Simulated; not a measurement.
Reactions of C$_{2}$H$_{6}$F$_{2}$OSi$_{2}$ (`C=C[SiH2]O[SiH](F)F`).

Program: an electronic-structure code. Geometries: PBE0-D4/def2-TZVP. ΔE: electronic, gas phase. CCSD(T)/CBS adds triple-zeta CCSD(T) − MP2 to the extrapolated MP2 energy (def2 sets, frozen cores). This one scheme is used for every species. DFT in def2-TZVPP. For Br outer-core shells are correlated without core-valence functions, which leaves a few kJ/mol of doubt a bond. Scalar relativity is left out up to krypton. Each species was taken in one conformer, which may not be the lowest.

```
                                                                                   reaction  B2PLYP (eV)  PBE-D4 (eV)  ωB97X-V (eV)
                    `C=C[SiH2]O[SiH](F)F` + `O[SiH2]S` → `C=C[SiH2]S` + `O[SiH2]O[SiH](F)F`        -0.09        -0.06         -0.07
                            `C=C[SiH2]O[SiH](F)F` + propane → `F[SiH](F)O[SiH3]` + `C=CCCC`         0.38         0.41          0.39
                  `C=C[SiH2]O[SiH](F)F` + `C=C[SiH3]` → `C=C[SiH](F)F` + `C=C[SiH2]O[SiH3]`         0.29         0.31          0.29
                  `C=C[SiH2]O[SiH](F)F` + `BN[SiH2]F` → `BN[SiH2]C=C` + `F[SiH2]O[SiH](F)F`        -0.02         0.01          0.01
    `C=C[SiH2]O[SiH](F)F` + `F[SiH2][S][AlH2]` → `C=C[SiH2][S][AlH2]` + `F[SiH2]O[SiH](F)F`        -0.09        -0.09         -0.08
`C=C[SiH2]O[SiH](F)F` + `F[SiH2][SiH](Cl)Cl` → `F[SiH](F)[SiH](Cl)Cl` + `C=C[SiH2]O[SiH2]F`         0.20         0.20          0.21
                  `C=C[SiH2]O[SiH](F)F` + `FC[SiH2]F` → `FC[SiH](F)F` + `C=C[SiH2]O[SiH2]F`         0.10         0.12          0.11
                                 `C=C[SiH2]O[SiH](F)F` + HBr → `C=CBr` + `F[SiH](F)O[SiH3]`         0.55         0.57          0.60
```

Q: Give the CCSD(T)/CBS values in the same order. (Best estimate.)

A: The calculation gave: -0.09, 0.39, 0.30, -0.01, -0.12, 0.22, 0.12, 0.62 eV.

Largest T1 diagnostic: 0.012, for `BN[SiH2]C=C`.

Wall-clock times of runs on species here (2 to 15 atoms): PBE-D4/def2-TZVPP single point (22 runs), 0.55 to 17 s each on 2 to 4 threads, plus one NVIDIA H100 GPU for 2 of the runs; PBE0-D4/def2-TZVP vibrational analysis (18 runs), 3.5 s to 5 min each on 2 to 4 threads, plus one NVIDIA H100 GPU for one of the runs. They ran on various AMD EPYC, Arm Neoverse and Intel Xeon processors (where recorded). Some hosts and some GPUs were shared, and the program was a development build.
